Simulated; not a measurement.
Reaction (formal exchange of groups at the Si–N bond): `C[SiH](N)NC#N` + `[CH3][AlH2]` → `C[SiH](N)[CH2][AlH2]` + `N#CN`

Program: an electronic-structure code. Geometries: PBE0-D4/def2-TZVP. ΔE: electronic, gas phase. CCSD(T)/CBS is the MP2 limit (def2-TZVPP, def2-QZVPP) plus CCSD(T) − MP2 in def2-TZVPP, frozen cores. This one scheme is used for every species. Functionals use def2-TZVPP. Each species was taken in one conformer, which may not be the lowest.

```csv
level,ΔE (kJ/mol)
PBE0-D4,61.3
PBE,61.8
CCSD/def2-TZVPP,67.9
CCSD(T)/def2-TZVPP,66.0
```

Task: What does CCSD(T)/CBS give? (An estimate is asked.)

Result: Computed: +66.3 kJ/mol. The listed levels differ from it by -5.0, -4.5, 1.6, -0.3 kJ/mol.

Largest T1 diagnostic among the species: 0.014.

In def2-TZVPP, CCSD(T) changes the Hartree–Fock value by −13.7 kJ/mol (the triples alone add −1.9 kJ/mol) and MP2 changes it by −11.7 kJ/mol. The D4 term adds −4.2 kJ/mol with B3LYP and −2.4 kJ/mol with PBE0; it sums over pairs of atoms, weighted by their polarisabilities, and B3LYP, whose exchange is more repulsive, gets the larger term.

B3LYP here is the variant with VWN-RPA as its local correlation; programs differ in this.

CCSD(T)/CBS has its own doubt, a few kJ/mol and more with outer-core shells, so smaller differences from it don't rank the levels.

Wall times of runs on species here (5 to 15 atoms): PBE0-D4/def2-TZVPP single point (4 runs), 0.85 to 4.5 s each; CCSD(T)/def2-TZVPP single point (4 runs), 2.7 s to 19 min each. They ran on 2 to 4 threads of various Arm Neoverse and Intel Xeon processors (where recorded). Some hosts were shared, so the times are rough. The program was a development build.
